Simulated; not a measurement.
Reactions of C₃H₇BO, SMILES `CB1OC1C`.

Computed with an electronic-structure code on PBE0-D4/def2-TZVP structures; ΔE is electronic, products minus reactants. CCSD(T)/CBS is the MP2 limit (def2-TZVPP, def2-QZVPP) plus CCSD(T) − MP2 in def2-TZVPP, frozen cores. This one scheme is used for every species, atoms too. Functionals use def2-TZVPP. Open shells (•) are unrestricted, without spin–orbit coupling. Spin–orbit coupling would lower the free atoms: a little for B, C, O. Bonds to Br are less sure, by a few kJ/mol each and by 10 to 20 or more in all where they break to atoms, as the def2 sets lack core-valence functions. Scalar relativity is left out up to krypton. One conformer a species, not always the lowest.

```
                                            reaction  CCSD(T)/CBS(def2) (kJ/mol)
                   `CB1OC1C` → B• + 3 C• + 7 H• + O•                        4892
`CB1OC1C` + `Cl[SiH2]Br` → `CC1BO1` + `C[SiH](Cl)Br`                          -2
                   `CB1OC1C` + H₂O → `CC1OB1O` + CH₄                        -100
                     `CB1OC1C` + H₂ → `CC1BO1` + CH₄                           ?
                              `CB1OC1C` → `B/C=C/CO`                         158
```

Question: Fill in the missing values. (Best estimate.)

Answer: the program gave: `CB1OC1C` + H₂ → `CC1BO1` + CH₄: -12.1 kJ/mol.

Largest T1 diagnostic: 0.015, for `CC1BO1`.

Wall times of runs on species here (2 to 12 atoms): CCSD(T)/def2-QZVPP single point (3 runs), 0.15 to 4.8 s each on 2 threads; PBE0-D4/def2-TZVP vibrational analysis (9 runs), 0.15 s to 2.9 min each on 2 to 4 threads. They ran on various Arm Neoverse and Intel Xeon processors (where recorded). Some hosts were shared with other jobs. The program was a development build.
